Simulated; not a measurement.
Values are calculated unless marked as measured or tabulated.
N II, 6 electrons, occupied as [He] 2s2 2p2 (the NIST ground configuration). Level of theory: Dirac Kohn-Sham, revPBE, spin-unpolarised, spherical densities, finite nucleus; open shells are shared between the two j in proportion to 2j + 1; Fermi nuclear charge, rms radius 2.5582 fm (a radial shooting solver on a logarithmic mesh with Libxc functionals).

Unscreened Slater integrals over Kohn-Sham orbitals (eV). Large and small components are both included.

| integral | value |
|---|---|
| F0(2p3/2,2p3/2) | 19.620 |
| F2(2p3/2,2p3/2) | 8.9442 |
| F0(2p3/2,2p1/2) | 19.629 |
| G2(2p3/2,2p1/2) | 8.9457 |
| F0(2p3/2,2s1/2) | 19.683 |
| G1(2p3/2,2s1/2) | 12.075 |
| F0(2p3/2,1s1/2) | 27.969 |
| G1(2p3/2,1s1/2) | 2.9671 |
| F0(2p1/2,2p1/2) | 19.638 |
| F0(2p1/2,2s1/2) | 19.691 |
| G1(2p1/2,2s1/2) | 12.077 |
| F0(2p1/2,1s1/2) | 27.998 |
| G1(2p1/2,1s1/2) | 2.9728 |
| F0(2s1/2,2s1/2) | 19.876 |
| F0(2s1/2,1s1/2) | 28.089 |
| G0(2s1/2,1s1/2) | 2.0843 |
| F0(1s1/2,1s1/2) | 111.90 |

The run behind this needed 0.04 s of wall time on one thread (processor not recorded).
